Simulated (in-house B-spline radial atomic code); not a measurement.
Inner levels of nobelium as electrons are removed. A shift is the extra binding of the orbital against the neutral atom ([Rn] 5f14 7s2). Computed with a radial B-spline atomic code at the basis-set limit: non-relativistic Hartree-Fock, average of the configuration, point nuclei.

This level leaves out relativity, spin-orbit splitting included, which matters for heavy ions.

| ion | configuration | shift of 2p (eV) | shift of 1s (eV) | shift of 4p (eV) | radius of 2p (bohr) | radius of 1s (bohr) | radius of 4p (bohr) | Σ<r²> (bohr²) | change of density at nucleus (bohr⁻³) |
| --- | --- | --- | --- | --- | --- | --- | --- | --- | --- |
| No38+ | [Kr] 4d10 4f14 5s2 5p2 | 1288.91 | 1298.23 | 1202.54 | 0.052025 | 0.014814 | 0.31158 | 5.1004 | 545.19 |
| No39+ | [Kr] 4d10 4f14 5s2 5p1 | ? | ? | ? | ? | ? | ? | ? | ? |
| No40+ | [Kr] 4d10 4f14 5s2 | 1397.87 | 1411.87 | 1297.54 | 0.05202 | 0.014814 | 0.31099 | 4.308 | 644.15 |
| No41+ | [Kr] 4d10 4f14 5s1 | 1453 | 1468.92 | 1346.08 | 0.052018 | 0.014814 | 0.31066 | 3.9313 | -243.86 |
| No42+ | [Kr] 4d10 4f14 | 1508.68 | 1526.56 | 1395 | 0.052016 | 0.014814 | 0.31033 | 3.5615 | -1155.58 |
| No43+ | [Kr] 4d10 4f13 | 1599.82 | 1616.28 | 1468.13 | 0.052018 | 0.014814 | 0.30895 | 3.4322 | -1087.7 |
| No44+ | [Kr] 4d10 4f12 | 1692.42 | 1707.41 | 1542.03 | 0.052019 | 0.014814 | 0.30757 | 3.3069 | -1017.9 |
| No45+ | [Kr] 4d10 4f11 | 1786.45 | 1799.96 | 1616.69 | 0.052021 | 0.014814 | 0.30619 | 3.1853 | -946.18 |
| No46+ | [Kr] 4d10 4f10 | 1881.93 | 1893.91 | 1692.12 | 0.052022 | 0.014814 | 0.30481 | 3.0673 | -872.55 |
| No47+ | [Kr] 4d10 4f9 | 1978.85 | 1989.28 | 1768.3 | 0.052024 | 0.014814 | 0.30343 | 2.9527 | -797 |
| No48+ | [Kr] 4d10 4f8 | 2077.2 | 2086.05 | 1845.23 | 0.052025 | 0.014814 | 0.30206 | 2.8414 | -719.52 |
| No49+ | [Kr] 4d10 4f7 | ? | ? | ? | ? | ? | ? | ? | ? |
| No50+ | [Kr] 4d10 4f6 | 2278.18 | 2283.79 | 2001.33 | 0.052028 | 0.014814 | 0.29933 | 2.6282 | -558.87 |
| No51+ | [Kr] 4d10 4f5 | 2380.82 | 2384.75 | 2080.49 | 0.05203 | 0.014814 | 0.29797 | 2.526 | -475.66 |
| No52+ | [Kr] 4d10 4f4 | 2484.87 | 2487.11 | 2160.37 | 0.052031 | 0.014814 | 0.29662 | 2.4266 | -390.55 |
| No53+ | [Kr] 4d10 4f3 | 2590.34 | 2590.87 | 2240.99 | 0.052033 | 0.014814 | 0.29527 | 2.3298 | -303.51 |
| No54+ | [Kr] 4d10 4f2 | 2697.23 | 2696.01 | 2322.33 | 0.052034 | 0.014814 | 0.29393 | 2.2357 | -214.59 |
| No55+ | [Kr] 4d10 4f1 | 2805.53 | 2802.53 | 2404.39 | 0.052036 | 0.014814 | 0.29259 | 2.144 | -123.73 |
| No56+ | [Kr] 4d10 | 2915.24 | 2910.45 | 2487.17 | 0.052037 | 0.014814 | 0.29126 | 2.0547 | -30.959 |
| No57+ | [Kr] 4d9 | ? | ? | ? | ? | ? | ? | ? | ? |
| No58+ | [Kr] 4d8 | 3139 | 3139.49 | 2642.55 | 0.05202 | 0.014814 | 0.28911 | 1.8509 | 190.32 |
| No59+ | [Kr] 4d7 | 3252.49 | 3255.75 | 2721.02 | 0.052012 | 0.014814 | 0.28805 | 1.7518 | 303.4 |

Problem. Fill in the row of No39+.

Solution. shift of 2p (eV): 1343.1; shift of 1s (eV): 1354.73; shift of 4p (eV): 1249.84; radius of 2p (bohr): 0.052023; radius of 1s (bohr): 0.014814; radius of 4p (bohr): 0.31129; Σ<r²> (bohr²): 4.7003; change of density at nucleus (bohr⁻³): 594.25.

Problem. Fill in the row of No49+.

Solution. shift of 2p (eV): 2176.98; shift of 1s (eV): 2184.22; shift of 4p (eV): 1922.91; radius of 2p (bohr): 0.052027; radius of 1s (bohr): 0.014814; radius of 4p (bohr): 0.3007; Σ<r²> (bohr²): 2.7333; change of density at nucleus (bohr⁻³): -640.15.

Problem. Fill in the row of No57+.

Solution. shift of 2p (eV): 3026.58; shift of 1s (eV): 3024.4; shift of 4p (eV): 2564.6; radius of 2p (bohr): 0.052029; radius of 1s (bohr): 0.014814; radius of 4p (bohr): 0.29018; Σ<r²> (bohr²): 1.9519; change of density at nucleus (bohr⁻³): 78.865.

Timing: 23 timed runs behind this took 0.04 to 0.11 s of wall time each (median 0.08 s), on one thread (processor not recorded).
